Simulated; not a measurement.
The numbers below are computed, except where a source is named.
All-electron atom: Rn II in [Hg] 6p5 (the NIST ground configuration). Code: a radial shooting solver on a logarithmic mesh with Libxc functionals. Model: non-relativistic Kohn-Sham, exchange-only r2SCAN, spin-unpolarised, spherical densities, point nucleus; meta-GGA in the generalised Kohn-Sham scheme; relativity is left out, which matters for an element this heavy.

Local quantities along the radius. ELF = 1/(1 + alpha^2) is the electron localisation function; alpha = (tau - tau_W)/tau_unif compares the Pauli kinetic energy density with that of the uniform gas; 4 pi r^2 rho is in e/bohr; r v_xc is r times the local exchange-correlation potential (hartree bohr, multiplicative part alone).

r (bohr)	ELF	alpha	4 pi r^2 rho	r v_xc
0.000919	0.999	0.02448	4.149	-0.1107
0.001236	0.999	0.02634	7.103	-0.1360
0.001674	0.999	0.02916	12.10	-0.1695
0.002269	0.999	0.03347	20.06	-0.2123
0.003051	0.998	0.04015	31.71	-0.2643
0.004135	0.997	0.05169	48.38	-0.3289
0.005604	0.995	0.07279	69.19	-0.4045
0.007595	0.987	0.1153	90.82	-0.4899
0.01021	0.959	0.2075	106.6	-0.5815
0.01384	0.839	0.4380	111.1	-0.6652
0.01876	0.526	0.9490	105.2	-0.6056
0.02522	0.333	1.417	103.9	-0.6880
0.03417	0.471	1.059	123.5	-0.8289
0.04632	0.694	0.6645	152.5	-1.057
0.06277	0.640	0.7500	153.3	-1.123
0.08439	0.396	1.236	133.7	-1.064
0.1144	0.513	0.9743	142.6	-1.330
0.155	0.683	0.6814	145.2	-1.527
0.2084	0.382	1.273	102.7	-1.293
0.2824	0.469	1.063	99.04	-1.566
0.3828	0.728	0.6107	100.9	-1.835
0.5188	0.425	1.164	51.73	-1.347
0.6975	0.369	1.308	30.73	-1.309
0.9453	0.724	0.6172	25.67	-1.520
1.281	0.427	1.159	12.15	-1.090
1.722	0.319	1.461	5.957	-1.085
2.334	0.758	0.5648	3.914	-1.112
3.164	0.730	0.6077	1.556	-0.9230
4.288	0.274	1.628	0.2751	-0.05491
5.765	0.015	8.112	0.02012	-0.09596
7.813	0.000	86.49	0.0004284	-0.03682

On this mesh the ELF has minima near r = 0.025, 0.098, 0.24, 0.60, 1.5 bohr, which separate the shells, and maxima near 0.054 (0.71), 0.16 (0.68), 0.38 (0.73), 0.95 (0.72), 2.7 (0.80).

The calculation behind this took 0.14 s on one thread (processor not recorded).
